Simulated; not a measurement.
Reactions of CH8B2Si (`BBC[SiH3]`).

Program: an electronic-structure code. Geometries: PBE0-D4/def2-TZVP. ΔE: electronic, gas phase. CBS: MP2 limit from def2 TZ/QZ plus the TZ coupled-cluster correction, frozen cores. This one scheme is used for every species. For As, Ge, Se outer-core shells are correlated without core-valence functions, which leaves a few kJ/mol of doubt a bond. Scalar relativity is left out up to krypton. Each species was taken in one conformer, which may not be the lowest.

| reaction | CCSD/CBS(def2) (kcal/mol) | CCSD(T)/CBS(def2) (kcal/mol) |
| --- | --- | --- |
| `BBC[SiH3]` + `CCCCl` → `BBCCCl` + `CC[SiH3]` | 6.7 | 7.0 |
| `BBC[SiH3]` + `COCCO` → `OCCO[SiH3]` + `BBCC` | -26.0 | -25.3 |
| `BBC[SiH3]` + `Cl[CH2][GeH3]` → `BBCl` + `[SiH3]C[CH2][GeH3]` | -22.1 | -22.0 |
| `BBC[SiH3]` + `[SiH3]N[AsH2]` → `[SiH3]CB[AsH2]` + `BN[SiH3]` | -48.8 | -49.6 |
| `BBC[SiH3]` + `C=C[SiH2][AlH2]` → `[AlH2][SiH2]BC[SiH3]` + `BC=C` | -7.8 | -8.6 |
| `BBC[SiH3]` + `O=C[SeH]` → `B[Se]C=O` + `BC[SiH3]` | -24.1 | -24.9 |
| `BBC[SiH3]` + `[CH3][AlH][OH]` → `[CH3][AlH][O]C[SiH3]` + `BB` | 32.1 | 32.5 |
| `BBC[SiH3]` + `C=N` → BH₃ + `C=NBC[SiH3]` | -25.2 | -25.7 |
| `BBC[SiH3]` + `CC(O)[SeH]` → `BC(C)[SeH]` + `OBC[SiH3]` | -56.2 | -56.2 |
| `BBC[SiH3]` + `C[SiH](F)[O][AlH2]` → `BBO[SiH](C)F` + `[AlH2][CH2][SiH3]` | 13.1 | 12.8 |

Largest T1 diagnostic: 0.016, for `B[Se]C=O`.

Wall times of runs on species here (4 to 15 atoms): PBE0-D4/def2-TZVP relaxation (31 runs), 2 s to 2.3 min each on 2 to 4 threads, plus one NVIDIA H100 GPU for 2 of the runs; PBE0-D4/def2-TZVP vibrational analysis (22 runs), 3.5 s to 3.7 min each on 2 to 4 threads. They ran on various AMD EPYC, Arm Neoverse and Intel Xeon processors (where recorded). Some hosts and some GPUs were shared with other jobs. The program was a development build.
